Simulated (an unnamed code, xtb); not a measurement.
One start, two levels: C3H10Ga2 (intended: SMILES [CH3][GaH][C@@H](C)[GaH2]), flat 2D drawing with 0.05 A of noise.

```xyz
15

C      0.3647    -1.9930     1.7642
Ga    -0.5060    -0.7898     0.8858
C      0.4767     0.2379    -0.5259
C     -1.3448     1.2914    -0.6476
Ga     1.0761     1.3046    -1.7608
H      1.3597    -1.8809     1.0873
H     -0.4310    -2.3623     2.4982
H      1.0369    -2.7957     2.3066
H     -1.8944    -0.6136     1.4373
H      1.3045    -0.3605    -0.2826
H     -0.7864     1.8616    -1.4234
H     -1.7139     0.8056     0.2036
H     -2.1746     1.8956    -0.8207
H      0.5220     2.4277    -2.6152
H      2.7103     0.9713    -2.1071
```
Charge 0, spin multiplicity 1.

With GFN2-xTB (xtb 6.7.1) the first stationary point (minimum) lies 271.8 kcal/mol below the start; the intended bonds are there; point group C1.

What does PBE0/def2-TZVP, restricted as run in the unnamed code give from the same start?

The same connectivity: the first stationary point (minimum) lies 293.5 kcal/mol below the start; the intended bonds are there; point group C1.
Distances (Å): C1–Ga2 1.970, C1–H6 1.091, C1–H7 1.094, C1–H8 1.094, Ga2–C3 1.980, Ga2–H9 1.580, C3–C4 1.531, C3–Ga5 1.964, C3–H10 1.102, C4–H11 1.095, C4–H12 1.093, C4–H13 1.095, Ga5–H14 1.575, Ga5–H15 1.575; angles (°): Ga2–C1–H6 112.6, Ga2–C1–H7 110.2, Ga2–C1–H8 110.0, H6–C1–H7 108.7, H6–C1–H8 108.4, H7–C1–H8 106.7, C1–Ga2–C3 121.7, C1–Ga2–H9 120.4, C3–Ga2–H9 117.9, Ga2–C3–C4 114.2, Ga2–C3–Ga5 109.4, Ga2–C3–H10 101.8, C4–C3–Ga5 114.9, C4–C3–H10 112.3 (the first ones only).  Bonds are judged by distance (1.2 times the sum of covalent radii, 1.32 for bridging hydrogen, 1.5 where pieces are held stiffly; atoms across a flat four-ring of two O, N, S or halogen bridges, and doubly bridged s-block atoms, are not joined).
